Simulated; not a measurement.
Values are calculated unless marked as measured or tabulated.
Species: Re4+. Configuration: [Xe] 4f14 5d3. Code: a radial shooting solver on a logarithmic mesh with Libxc functionals. Model: Dirac Kohn-Sham, PBE, spin-unpolarised, spherical densities, point nucleus; open shells are shared between the two j in proportion to 2j + 1.

Radial electron density D(r) = 4 pi r^2 rho(r):

r (bohr)  D(r) (e/bohr)
0.001641          17.45
0.00191           21.61
0.002224          26.58
0.002589          32.44
0.00299           38.86
0.00348           46.55
0.004052          55.10
0.004717          64.32
0.005447          73.38
0.006342          82.85
0.007383          91.62
0.008595          98.97
0.009926          104.0
0.01156           106.7
0.01345           106.4
0.01566           103.7
0.01809           99.69
0.02105           95.85
0.02451           94.52
0.02853           97.64
0.03295           105.3
0.03836           117.1
0.04466           129.2
0.05199           136.8
0.06005           136.4
0.0699            127.8
0.08138           115.6
0.09474           107.4
0.1094            108.7
0.1274            118.0
0.1483            126.3
0.1726            122.4
0.1994            105.3
0.2321            81.89
0.2702            67.29
0.3145            67.75
0.3633            75.36
0.4229            78.27
0.4923            69.36
0.5731            52.64
0.6619            37.21
0.7706            26.17
0.8971            20.15
1.044             16.25
1.206             12.67
1.404             8.743
1.635             5.297
1.903             2.826
2.198             1.395
2.558            0.5873
2.978            0.2130
3.467           0.06311
4.004           0.01558
4.662          0.002577
5.427         0.0002881

D(r) has 4 maxima, at r = 0.0123, 0.0554, 0.154, 0.410 bohr, and minima at 0.0239, 0.100, 0.288 bohr, inside which lie 2.02, 11.13, 29.87 electrons.

The run behind this took 0.26 s (wall time) on one thread (processor not recorded).
